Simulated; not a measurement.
Values are calculated unless marked as measured or tabulated.
The nuclear charge of neutral nobelium is varied continuously with 102 electrons held in [Rn] 5f14 7s2. Level of theory: scalar-relativistic Kohn-Sham, r2SCAN, spin-polarised, spherical densities, finite nucleus; meta-GGA in the generalised Kohn-Sham scheme; Fermi nuclear charge, rms radius 5.9 fm (estimated from 0.836 A^(1/3) + 0.57 fm) (a radial shooting solver on a logarithmic mesh with Libxc functionals). By the Hellmann-Feynman theorem dE/dZ = E(electron-nucleus)/Z, the electronic potential at the nucleus (averaged over a nucleus of fixed radius). The scalar-relativistic energy here is not variational (the density holds large components alone), so the two differ by a part that grows with Z.

Z       E (hartree)  E(electron-nucleus)/Z (hartree)  HOMO  e(HOMO) (eV)  <r> HOMO (bohr)
101.75  -36311.1030                         -922.791    7s        -2.691            4.058
102     -36546.0950                         -926.992    7s        -4.212            3.817
102.25  -36782.1787                         -931.204    7s        -5.872            3.624
102.5   -37019.3576                         -935.429    7s        -7.651            3.463
102.75  -37257.6355                         -939.669    7s        -9.540            3.327
103     -37497.0163                         -943.924    7s       -11.528            3.208

The central difference of E at Z = 102 is -942.152 hartree, to compare with the third column; the second derivative is -17.5 hartree.

Time and hardware: 6 timed runs behind this needed 0.32 to 0.37 s of wall time each (median 0.36 s), on one thread (processor not recorded).
